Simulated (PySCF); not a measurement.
Calculated molecular-ion clusters (M+•, centroid m/z and relative intensity) of several compounds:

1. 93.9903 (100.0), 94.9905 (7.1), 95.9868 (8.2), 96.9872 (0.4)
2. 127.9927 (100.0), 128.9955 (6.3), 129.9895 (5.1)
3. 166.0362 (100.0), 167.0382 (13.9), 168.0345 (4.1), 169.0370 (0.3)
4. 209.9864 (100.0), 210.9898 (4.4), 211.9910 (0.5)
5. 150.9305 (53.4), 151.9300 (3.4), 152.9283 (74.9), 153.9294 (24.5), 154.9273 (100.0), 155.9267 (7.7), 156.9266 (27.1), 157.9263 (1.5), 158.9236 (1.7)

Lines and terms under 0.3 % are left out. Candidates, as SMILES:
A. `C=C[P@@](=O)(O)C(F)(F)C(F)(F)F`
B. `C[Si@@H](O)S`
C. `c1cpcc([SiH3])c1C1CC1`
D. `O=C(O)C1=CC=CS1`
E. `[NH2][GeH2][S][SiH3]`

Q: Match clusters and compounds, and give each formula.

A: 
1 = B, CH6OSSi, monoisotopic mass of the neutral 93.9909 u; relative to that species, one 29Si gives 5.1 % at +1, one 13C gives 1.1 % at +1, one 33S gives 0.8 % at +1, one 34S gives 4.5 % at +2 and one 30Si gives 3.3 % at +2.
2 = D, C5H4O2S, monoisotopic mass of the neutral 127.9932 u; relative to that species, one 13C gives 5.4 % at +1, one 33S gives 0.8 % at +1, one 34S gives 4.5 % at +2 and one 18O gives 0.4 % at +2.
3 = C, C8H11PSi, monoisotopic mass of the neutral 166.0368 u; relative to that species, one 13C gives 8.7 % at +1, one 29Si gives 5.1 % at +1 and one 30Si gives 3.3 % at +2.
4 = A, C4H4F5O2P, monoisotopic mass of the neutral 209.9869 u; relative to that species, one 13C gives 4.3 % at +1 and one 18O gives 0.4 % at +2.
5 = E, GeH7NSSi, monoisotopic mass of the neutral 154.9280 u; relative to that species, one 70Ge gives 57.4 % at -4, one 72Ge gives 75.9 % at -2, one 73Ge gives 21.3 % at -1, one 29Si gives 5.1 % at +1, one 33S gives 0.8 % at +1, one 15N gives 0.4 % at +1, one 76Ge gives 21.0 % at +2, one 34S gives 4.5 % at +2 and one 30Si gives 3.3 % at +2.

Q: What is the mean mass of the whole cluster 5, and how does it compare with the molar mass?

A: 153.826 u over all lines, faint ones too (the ion lacks one electron, 0.0005 u); standard atomic weights give 153.838 g/mol for GeH7NSSi.

Q: Give the exact less the nominal mass of each, in mDa.

A: C4H4F5O2P -13.1, CH6OSSi -9.1, C8H11PSi +36.8, C5H4O2S -6.8, GeH7NSSi -72.0 (neutral, monoisotopic).

Abundances used (%; other tables differ somewhat): 12C 98.93, 13C 1.07; 28Si 92.2297, 29Si 4.6832, 30Si 3.0872; 16O 99.757, 17O 0.038, 18O 0.205; 32S 94.93, 33S 0.76, 34S 4.29, 36S 0.02; 1H 99.9885, 2H 0.0115; 14N 99.632, 15N 0.368; 70Ge 20.84, 72Ge 27.54, 73Ge 7.73, 74Ge 36.28, 76Ge 7.61.

A cluster can't tell isomers apart.

Run times: 5 timed runs behind this (inputs of 10 to 21 atoms) took 21 s to 3.2 min of wall time each (median 49 s), on one thread of various Arm Neoverse and Intel Xeon processors (where recorded). Some hosts were shared with other jobs, which can slow a run.
